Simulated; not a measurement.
## Nudged elastic band run: CH₇BFN

Input file:

```yaml
crystal:
  periodic: [false, false, false]
  atoms:
    - { symbol: B, position_ang: [-0.039264, -0.290606, 0.422391] }
    - { symbol: C, position_ang: [0.073209, 0.376576, 1.877215] }
    - { symbol: H, position_ang: [-0.830492, 0.229108, 2.489955] }
    - { symbol: H, position_ang: [0.932057, 0.009584, 2.458183] }
    - { symbol: H, position_ang: [0.207465, 1.461795, 1.782205] }
    - { symbol: H, position_ang: [0.97203, -0.271899, -0.256644] }
    - { symbol: F, position_ang: [-1.200367, 0.036455, -0.287826] }
    - { symbol: "N", position_ang: [-0.264015, -1.964203, 0.683249] }
    - { symbol: H, position_ang: [-0.44373, -2.4232, -0.210246] }
    - { symbol: H, position_ang: [0.550539, -2.402167, 1.113345] }
    - { symbol: H, position_ang: [-1.073232, -2.126844, 1.285373] }
basis:
  gaussian: { orbitals: "6-31G*" }
hamiltonian:
  xc: b3lyp
  dispersion: d4
neb:
  order_check: false
  images: 7
  f_tol: 0.05
  max_iterations: 60
  final_atoms:
    - { symbol: B, position_ang: [0.31480686, -0.90524634, -0.68490135] }
    - { symbol: C, position_ang: [-0.31035537, 0.29481023, 2.79110853] }
    - { symbol: H, position_ang: [-1.17577171, 0.42262163, 3.44742093] }
    - { symbol: H, position_ang: [0.54057575, 0.84484428, 3.20255722] }
    - { symbol: H, position_ang: [-0.54319647, 0.67274937, 1.79358123] }
    - { symbol: H, position_ang: [1.40256249, -0.8069466, -1.17093006] }
    - { symbol: F, position_ang: [-0.47494143, 0.18279079, -0.63136358] }
    - { symbol: "N", position_ang: [-0.14974001, -2.11830109, -0.17306815] }
    - { symbol: H, position_ang: [-1.06306356, -2.2214917, 0.24942097] }
    - { symbol: H, position_ang: [0.39909115, -2.96473653, -0.1890497] }
    - { symbol: H, position_ang: [-0.05576769, -0.76649504, 2.72242397] }
  initial_path:
    images:
      - { positions_ang: [[-0.039264, -0.290606, 0.422391], [0.073209, 0.376576, 1.877215], [-0.830492, 0.229108, 2.489955], [0.932057, 0.009584, 2.458183], [0.207465, 1.461795, 1.782205], [0.97203, -0.271899, -0.256644], [-1.200367, 0.036455, -0.287826], [-0.264015, -1.964203, 0.683249], [-0.44373, -2.4232, -0.210246], [0.550539, -2.402167, 1.113345], [-1.073232, -2.126844, 1.285373]] }
      - { positions_ang: [[-0.04178835, -0.23451271, 0.30589852], [0.0546768, 0.29789355, 1.88331305], [-0.86773866, 0.10789604, 2.44704241], [0.89910582, -0.14211395, 2.41775403], [0.20661841, 1.37421908, 1.88635526], [0.97037206, -0.22160234, -0.35873983], [-1.20222341, -0.00964986, -0.38361499], [-0.25055849, -1.91583617, 0.67678705], [-0.48672122, -2.45517536, -0.1412671], [0.43865551, -2.29336531, 1.24772418], [-0.83619847, -1.87315397, 1.37594743]] }
      - { positions_ang: [[-0.04431269, -0.17841942, 0.18940603], [0.0361446, 0.21921111, 1.88941111], [-0.90498533, -0.01331592, 2.40412982], [0.86615464, -0.29381189, 2.37732505], [0.20577182, 1.28664316, 1.99050551], [0.96871412, -0.17130569, -0.46083567], [-1.20407983, -0.05575471, -0.47940398], [-0.23710199, -1.86746935, 0.6703251], [-0.52971243, -2.48715072, -0.07228821], [0.32677203, -2.18456363, 1.38210336], [-0.59916494, -1.61946394, 1.46652186]] }
      - { positions_ang: [[-0.04683704, -0.12232613, 0.07291355], [0.0176124, 0.14052866, 1.89550916], [-0.94223199, -0.13452788, 2.36121723], [0.83320347, -0.44550984, 2.33689608], [0.20492523, 1.19906724, 2.09465577], [0.96705617, -0.12100903, -0.5629315], [-1.20593624, -0.10185957, -0.57519296], [-0.22364548, -1.81910252, 0.66386315], [-0.57270365, -2.51912607, -0.00330931], [0.21488854, -2.07576194, 1.51648254], [-0.36213141, -1.36577391, 1.55709629]] }
      - { positions_ang: [[-0.04936138, -0.06623284, -0.04357893], [-0.00091981, 0.06184621, 1.90160722], [-0.97947865, -0.25573983, 2.31830464], [0.80025229, -0.59720778, 2.2964671], [0.20407864, 1.11149132, 2.19880602], [0.96539823, -0.07071238, -0.66502733], [-1.20779265, -0.14796443, -0.67098195], [-0.21018898, -1.7707357, 0.6574012], [-0.61569486, -2.55110143, 0.06566958], [0.10300505, -1.96696026, 1.65086172], [-0.12509788, -1.11208389, 1.64767072]] }
      - { positions_ang: [[0.04168068, -0.27598621, -0.20390954], [-0.0782787, 0.12008722, 2.12398255], [-1.02855192, -0.08614947, 2.60058371], [0.73533315, -0.23669477, 2.52298963], [0.01725986, 1.00180583, 2.09749983], [1.0746893, -0.25477093, -0.79150301], [-1.02457985, -0.06527562, -0.66107736], [-0.19507674, -1.85762705, 0.44978386], [-0.72753704, -2.468699, 0.11160743], [0.17702658, -2.21640433, 1.19088387], [-0.10776533, -1.02568667, 1.91635903]] }
      - { positions_ang: [[0.13272274, -0.48573959, -0.36424014], [-0.15563759, 0.17832822, 2.34635788], [-1.07762518, 0.0834409, 2.88286278], [0.67041402, 0.12381825, 2.74951216], [-0.16955891, 0.89212035, 1.99619363], [1.18398036, -0.43882949, -0.9179787], [-0.84136704, 0.01741318, -0.65117277], [-0.1799645, -1.9445184, 0.24216653], [-0.83937921, -2.38629657, 0.15754528], [0.2510481, -2.4658484, 0.73090601], [-0.09043279, -0.93928946, 2.18504734]] }
      - { positions_ang: [[0.2237648, -0.69549296, -0.52457075], [-0.23299648, 0.23656923, 2.5687332], [-1.12669845, 0.25303126, 3.16514186], [0.60549489, 0.48433126, 2.97603469], [-0.35637769, 0.78243486, 1.89488743], [1.29327143, -0.62288804, -1.04445438], [-0.65815424, 0.10010199, -0.64126818], [-0.16485225, -2.03140974, 0.03454919], [-0.95122139, -2.30389413, 0.20348312], [0.32506963, -2.71529246, 0.27092816], [-0.07310024, -0.85289225, 2.45373565]] }
      - { positions_ang: [[0.31480686, -0.90524634, -0.68490135], [-0.31035537, 0.29481023, 2.79110853], [-1.17577171, 0.42262163, 3.44742093], [0.54057575, 0.84484428, 3.20255722], [-0.54319647, 0.67274937, 1.79358123], [1.40256249, -0.8069466, -1.17093006], [-0.47494143, 0.18279079, -0.63136358], [-0.14974001, -2.11830109, -0.17306815], [-1.06306356, -2.2214917, 0.24942097], [0.39909115, -2.96473653, -0.1890497], [-0.05576769, -0.76649504, 2.72242397]] }
```

Command:

```bash
$ dft run input.yaml --threads 1 --pin off --max-ram 2048MiB --backend cpu --events-out ev --progress --plain --runs-dir out
```

Output, in part (warnings, iteration lines, the closing report on the highest movable image, with atoms numbered from 0):

```
NEB end point (image 0): max|allowed force component| = 9.580e-3 eV/Å (the criterion of neb.relax_end_points is 1.000e-2)
NEB end point (image 8): max|allowed force component| = 2.592e-2 eV/Å (the criterion of neb.relax_end_points is 1.000e-2)
NEB iter   1: max|band force component| = 2.412e1 eV/Å  barrier→ = 10.1495 eV  barrier← = 10.8506 eV  Δτ_max = 0.1953 Å  (217 SCF iters)
NEB iter   2: max|band force component| = 5.012e0 eV/Å  barrier→ = 4.8442 eV  barrier← = 5.5452 eV  Δτ_max = 0.2000 Å  (196 SCF iters)
NEB iter   3: max|band force component| = 2.722e0 eV/Å  barrier→ = 3.5862 eV  barrier← = 4.2873 eV  Δτ_max = 0.2000 Å  (185 SCF iters)
NEB iter   4: max|band force component| = 4.017e0 eV/Å  barrier→ = 2.8743 eV  barrier← = 3.5754 eV  Δτ_max = 0.1020 Å  (183 SCF iters)
NEB iter   5: max|band force component| = 3.399e0 eV/Å  barrier→ = 2.6795 eV  barrier← = 3.3805 eV  Δτ_max = 0.2000 Å  (173 SCF iters)
NEB iter   6: max|band force component| = 2.584e0 eV/Å  barrier→ = 2.9602 eV  barrier← = 3.6613 eV  Δτ_max = 0.1986 Å  (176 SCF iters)
NEB iter   7: max|band force component| = 4.026e0 eV/Å  barrier→ = 2.4511 eV  barrier← = 3.1521 eV  Δτ_max = 0.1030 Å  (177 SCF iters)
NEB iter   8: max|band force component| = 3.452e0 eV/Å  barrier→ = 1.6768 eV  barrier← = 2.3779 eV  Δτ_max = 0.1984 Å  (172 SCF iters)
NEB iter   9: max|band force component| = 1.874e0 eV/Å  barrier→ = 1.4062 eV  barrier← = 2.1072 eV  Δτ_max = 0.1997 Å  (177 SCF iters)
NEB iter  10: max|band force component| = 6.156e-1 eV/Å  barrier→ = 1.4981 eV  barrier← = 2.1992 eV  Δτ_max = 0.1978 Å  (174 SCF iters)
NEB iter  11: max|band force component| = 5.899e-1 eV/Å  barrier→ = 1.4681 eV  barrier← = 2.1691 eV  Δτ_max = 0.0839 Å  (172 SCF iters)
NEB iter  12: max|band force component| = 2.298e0 eV/Å  barrier→ = 1.4919 eV  barrier← = 2.1930 eV  CI = image 3  Δτ_max = 0.1848 Å  (171 SCF iters)
NEB iter  13: max|band force component| = 1.290e0 eV/Å  barrier→ = 2.0079 eV  barrier← = 2.7089 eV  CI = image 3  Δτ_max = 0.1999 Å  (173 SCF iters)
NEB iter  14: max|band force component| = 1.492e0 eV/Å  barrier→ = 2.0257 eV  barrier← = 2.7267 eV  CI = image 3  Δτ_max = 0.0976 Å  (167 SCF iters)
NEB iter  15: max|band force component| = 8.587e-1 eV/Å  barrier→ = 1.9484 eV  barrier← = 2.6495 eV  CI = image 3  Δτ_max = 0.1200 Å  (166 SCF iters)
NEB iter  16: max|band force component| = 3.606e-1 eV/Å  barrier→ = 1.9358 eV  barrier← = 2.6368 eV  CI = image 3  Δτ_max = 0.1017 Å  (162 SCF iters)
NEB iter  17: max|band force component| = 1.576e-1 eV/Å  barrier→ = 1.9273 eV  barrier← = 2.6284 eV  CI = image 3  Δτ_max = 0.1950 Å  (159 SCF iters)
NEB iter  18: max|band force component| = 2.924e0 eV/Å  barrier→ = 1.9236 eV  barrier← = 2.6246 eV  CI = image 3  Δτ_max = 0.1000 Å  (173 SCF iters)
NEB iter  19: max|band force component| = 1.028e0 eV/Å  barrier→ = 1.9222 eV  barrier← = 2.6232 eV  CI = image 3  Δτ_max = 0.1976 Å  (162 SCF iters)
NEB iter  20: max|band force component| = 8.578e-1 eV/Å  barrier→ = 1.9215 eV  barrier← = 2.6225 eV  CI = image 3  Δτ_max = 0.1164 Å  (164 SCF iters)
NEB iter  21: max|band force component| = 6.826e-2 eV/Å  barrier→ = 1.9210 eV  barrier← = 2.6221 eV  CI = image 3  Δτ_max = 0.0208 Å  (162 SCF iters)
NEB iter  22: max|band force component| = 5.440e-2 eV/Å  barrier→ = 1.9207 eV  barrier← = 2.6218 eV  CI = image 3  Δτ_max = 0.0192 Å  (162 SCF iters)
NEB iter  23: max|band force component| = 2.335e-2 eV/Å  barrier→ = 1.9206 eV  barrier← = 2.6216 eV  CI = image 3  Δτ_max = 0.0000 Å  (320 SCF iters)
Total energy: -6034.84143906 eV, -221.7763323232 hartree
Atom 0 at     0.003115    -0.503317     0.240317 Å, force    -0.016542     0.003356    -0.007880 eV/Å
Atom 1 at    -0.085812     0.187015     1.980872 Å, force    -0.006432     0.004064     0.007338 eV/Å
Atom 2 at    -1.005645     0.120385     2.577786 Å, force     0.000479     0.001675    -0.002908 eV/Å
Atom 3 at     0.788717     0.114485     2.637658 Å, force    -0.000145    -0.000222    -0.000550 eV/Å
Atom 4 at    -0.073143     1.192825     1.550748 Å, force     0.002546     0.000808    -0.000136 eV/Å
Atom 5 at     1.113411    -0.225194    -0.123067 Å, force     0.006393    -0.000158     0.000007 eV/Å
Atom 6 at    -1.067611     0.011734    -0.436050 Å, force     0.005954    -0.001105     0.002468 eV/Å
Atom 7 at    -0.165057    -2.029466     0.598552 Å, force     0.004596    -0.001301    -0.009783 eV/Å
Atom 8 at    -1.088716    -2.415500     0.427713 Å, force    -0.002792    -0.001228     0.004018 eV/Å
Atom 9 at     0.572335    -2.670892     0.327878 Å, force    -0.001103     0.000262     0.001955 eV/Å
Atom 10 at    -0.107394    -1.147476     1.574793 Å, force     0.007046    -0.006150     0.005471 eV/Å
Dipole moment:     0.054405    -0.472524     0.231430 e Å
```

It converged. Neighbouring images differ by up to 1.9 eV, so the band resolves the path poorly. A vibrational analysis at the climbing image gives one clearly imaginary mode, 1564i cm⁻¹: a first-order saddle point. The orbitals stay closed-shell, which can raise the energy where a bond breaks towards radicals; this wasn't checked here.

Final band (atoms are numbered from 1 in the order of the input):

```
image  path coordinate (Å)  energy (eV)  B1–C2 (Å)  N8–H11 (Å)  C2–H11 (Å)
    0                 0.00         0.00       1.60        1.02        2.82
    1                 0.88         0.04       1.60        1.02        2.65
    2                 1.76         0.23       1.63        1.02        2.21
    3                 2.63         1.92       1.87        1.32        1.40
    4                 3.44         0.01       2.50        1.98        1.10
    5                 4.24        -0.59       3.03        2.47        1.09
    6                 5.05        -0.68       3.41        2.91        1.09
    7                 5.85        -0.70       3.58        3.34        1.09
    8                 6.65        -0.70       3.73        3.20        1.09
```

Run time: 4.3 min on 1 thread of Intel(R) Xeon(R) 6975P-C (Granite Rapids), on a shared host, peak memory 0.18 GiB.
